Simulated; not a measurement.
Values are calculated unless marked as measured or tabulated.
Ru IV, 41 electrons, occupied as [Kr] 4d5. Level of theory: scalar-relativistic Kohn-Sham, LDA (Slater exchange, Perdew-Wang correlation), spin-polarised, spherical densities, finite nucleus; open shells are filled with parallel spins first (spin-orbit coupling, left out, can overturn this in heavy ions); Fermi nuclear charge, rms radius 4.4809 fm (a radial shooting solver on a logarithmic mesh with Libxc functionals).

X-ray form factor f0, the Fourier transform of the density (f0(0) = 41):

sin(theta)/lambda (1/angstrom),f0 (electrons)
0.05,40.524
0.1,39.182
0.15,37.193
0.2,34.835
0.25,32.369
0.3,29.989
0.4,25.882
0.5,22.764
0.6,20.411
0.8,16.882
1,13.937
1.25,10.812
1.5,8.515
2,6.097

Cost: the calculation behind this needed 0.22 s on one thread (processor not recorded).
